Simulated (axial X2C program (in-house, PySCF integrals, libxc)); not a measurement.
Which molecule has these constants?

Calculated with an in-house relativistic program for diatomic molecules, spin-free (one-electron X2C) or two-component (2c: spin–orbit coupling with atomic mean-field Coulomb and Gaunt terms, which also bring small scalar terms), in Dyall basis sets with cores contracted in-house; open shells are unrestricted.

A two-component PBE0 calculation in a Dyall 3-zeta basis gave Re = 2.485 Å, ωe = 297.6 cm⁻¹, De = 3.12 eV, dipole magnitude 3.90 D, Ω = 1/2.

Problem. Which molecule is it?
A. HfCl
B. TaCl
C. PbCl
D. AtCl
E. TlCl

Solution. C. The others have HfCl 2.292 Å and 376.9 cm⁻¹ (Ω = 3/2); TlCl 2.500 Å and 278.6 cm⁻¹ (Ω = 0); AtCl 2.477 Å and 320.2 cm⁻¹ (Ω = 0); TaCl 2.276 Å and 381.6 cm⁻¹ (Ω = 1).

Each entry is the lowest single determinant of a limited PBE0 search at one distance. De goes to single-determinant-based atoms at the same level (for ions the charge split of lowest energy) and is withheld (n/a) where an atom does not fit its ground term or J level. Main or longest-lived isotopes. One determinant is a doubtful description, or other states lie close, for HfCl, TaCl; these need not be ground states, and all values refer to the states named. Some open-shell Ω = 0 determinants are out of reach, so the Ω given for TaCl need not be the lowest component. With several unpaired electrons the Ω given is that of one determinant, not necessarily of the lowest component. Some light 2c atoms are not at their ground J level, so De misses part of their lowering (0.04 eV or less). The functionals have no current term, which raises determinants with orbital currents.

Run times: 5 timed runs behind this (inputs of 2 atoms) took 7.8 to 31 s of wall time each (median 11 s), on 1 to 2 threads of various AMD EPYC, Arm Neoverse and Intel Xeon processors. The hosts were shared with other jobs.
